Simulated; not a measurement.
All-electron atom: the terbium ion Tb2+ in [Xe] 4f8.75 6s0.25 (fractional occupations, a model configuration).

Calculated with a radial shooting solver on a logarithmic mesh with Libxc functionals: Dirac Kohn-Sham, AM05, spin-unpolarised, spherical densities, finite nucleus; open shells are shared between the two j in proportion to 2j + 1; Fermi nuclear charge, rms radius 5.06 fm.

Energy parts (eV):
total: -318640.50
kinetic: 348355.31
electron-nucleus: -783563.70
Hartree: 123351.75
exchange-correlation: -6783.86

Orbitals (lengths in bohr, moments of r in powers of bohr; <r^-3> diverges for s and p1/2):
| orbital | occ. | eigenvalue (eV) | <r^-3> | <r^2> |
|---|---|---|---|---|
| 1s1/2 | 2 | -51766.31 | - | 0.0006324 |
| 2s1/2 | 2 | -8591.652 | - | 0.009841 |
| 2p1/2 | 2 | -8168.027 | - | 0.007130 |
| 2p3/2 | 4 | -7422.498 | 10430 | 0.008360 |
| 3s1/2 | 2 | -1917.630 | - | 0.06550 |
| 3p1/2 | 2 | -1733.080 | - | 0.06088 |
| 3p3/2 | 4 | -1579.211 | 2227 | 0.06790 |
| 3d3/2 | 4 | -1260.403 | 375.8 | 0.05398 |
| 3d5/2 | 6 | -1226.799 | 332.7 | 0.05594 |
| 4s1/2 | 2 | -392.1722 | - | 0.3315 |
| 4p1/2 | 2 | -319.8655 | - | 0.3481 |
| 4p3/2 | 4 | -285.4573 | 498.4 | 0.3871 |
| 4d3/2 | 4 | -166.2114 | 71.43 | 0.4430 |
| 4d5/2 | 6 | -159.9918 | 62.27 | 0.4585 |
| 4f5/2 | 3.75 | -19.3430 | 8.633 | 1.004 |
| 4f7/2 | 5 | -18.5375 | 8.281 | 1.045 |
| 5s1/2 | 2 | -62.8985 | - | 1.960 |
| 5p1/2 | 2 | -43.2375 | - | 2.489 |
| 5p3/2 | 4 | -38.6944 | 64.78 | 2.827 |
| 5d3/2 | 0 | -14.5333 | 4.097 | 6.697 |
| 5d5/2 | 0 | -14.1864 | 3.511 | 6.990 |
| 6s1/2 | 0.25 | -14.6923 | - | 13.05 |
| 6p1/2 | 0 | -10.8245 | - | 18.74 |
| 6p3/2 | 0 | -10.2623 | 8.224 | 20.65 |

The highest occupied level is 6s1/2 at -14.692 eV. The electron density at the nucleus is 6.847e+05 e/bohr^3. Summed over all electrons, <r^2> = 41.04 bohr^2, which gives a Langevin (diamagnetic) susceptibility term of -32.5 x 10^-6 cm^3/mol.

Run on one thread of a shared host, so times are rough (Intel(R) Xeon(R) Platinum 8488C): 0.17 s of CPU time, 0.18 s wall, 14 iterations on 2299 mesh points.
